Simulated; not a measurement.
Input (PBE0/def2-SVP):

Input:
```yaml
crystal:
  periodic: [false, false, false]
  atoms:
    - {symbol: C, position_ang: [1.47166381, -0.13742564, -0.16023886]}
    - {symbol: C, position_ang: [0.24591742, -0.00505859, -0.03640495]}
    - {symbol: O, position_ang: [-1.10612656, 0.18015862, 0.07910224]}
    - {symbol: H, position_ang: [-1.45647492, -0.58636359, 0.54704496]}
basis:
  gaussian:
    orbitals: def2-SVP
hamiltonian:
  xc: {name: PBE0}
total_charge: -1
```

Output:

```
WARN dft: RAYON_NUM_THREADS=1 ignored (pool sized by the plan → 1); use --threads N
Functional definition: PBE0
integrals: 0.01 GiB planned
517 factors; their error is unknown
mean field: 0.09 GiB planned
mean field evaluation 1: about -4117.8926 eV, gradient 5.4e1 eV
mean field evaluation 2: about -4046.9766 eV, gradient 1.3e2 eV
mean field evaluation 4: about -4125.5173 eV, gradient 4.2e0 eV
mean field evaluation 8: about -4125.5578 eV, gradient 1.6e-1 eV
mean field evaluation 16: about -4125.5676 eV, gradient 8.2e-6 eV
mean field -4125.56762000 eV, -151.6118136250 hartree, gradient 8.2e-6 eV, S^2 0.000000; 0 other end points of the search recorded, 0 dependent functions left out
reference -4125.56763473 eV, -151.6118141662 hartree; 11, 11 occupied and 36, 36 virtual orbitals, 517 factors
Total energy: -4125.56763473 eV, -151.6118141662 hartree
```
